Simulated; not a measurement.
# Worked example: the step energy

An elementary step of C2H6O2Si, singlet (CH₆Si ([CH3][SiH3]) + CO₂ → C₂H₆O₂Si (CC(=O)O[SiH3]); Si–C broken or loosened, Si–O, C–C formed or tightened). “Start” and “end” are the PBE0-D4/def2-TZVP structures reached by relaxing down either side of its saddle point, with the molecules still in contact.

Basis: def2-TZVPP and def2-QZVPP; cores frozen in the correlated methods.

Energies in eV:

| quantity | end | start |
| --- | --- | --- |
| Hartree–Fock, triple zeta (X = 3) | -14096.76696 | -14096.52146 |
| Hartree–Fock, quadruple zeta (X = 4) | -14097.31366 | -14097.04599 |
| MP2 correlation, X = 3 | -24.92465 | -24.99585 |
| MP2 correlation, X = 4 | -26.77911 | -26.81624 |
| CCSD(T) correlation, X = 3 | -26.89220 | -26.89922 |

Task: Work out the step energy at the basis limit: extrapolate Hartree–Fock as E(X) = E∞ + A exp(−7.88 √X) and the MP2 correlation as E(X) = E∞ + B X^−2.97 (the exponents that Neese and Valeev fitted for def2-TZVPP and QZVPP), then add CCSD(T) − MP2 in triple zeta.

Result: Each step is linear, so take the differences first (end − start): Hartree–Fock -0.24550 (X = 3) and -0.26767 (X = 4); MP2 correlation 0.07120 and 0.03713; CCSD(T) correlation 0.00702.
Two points give E∞ = E(4) + w [E(4) − E(3)], with w = 1/(exp(7.88 (2 − √3)) − 1) = 0.1377 for Hartree–Fock and w = 1/((4/3)^2.97 − 1) = 0.7407 for the correlation.
Hartree–Fock: -0.26767 + 0.1377 × (-0.02217) = -0.2707 eV.
MP2 correlation: 0.03713 + 0.7407 × (-0.03407) = 0.0119 eV.
CCSD(T) − MP2: 0.00702 − 0.07120 = -0.0642 eV.
Sum: -0.2707 + 0.0119 + (-0.0642) = -0.3230 eV, or -7.45 kcal/mol. Plain CCSD(T) in triple zeta gives -0.2385 eV, so the larger basis shifts the result by -0.0845 eV.

No T1 diagnostic of these runs exceeds 0.017.

Labels in which every atom is bracketed show which atoms are joined, not bond orders.

For scale, one of the runs: CCSD(T)/def2-TZVPP, 250 basis functions, launched by `dft run in.yaml --threads 4 --pin off --events-out ev --progress --plain --max-ram 9574MiB`. Time: 3 min of wall clock on 4 CPU threads of an Arm Neoverse V1; the host was shared. Peak host memory: 5.5 GiB.
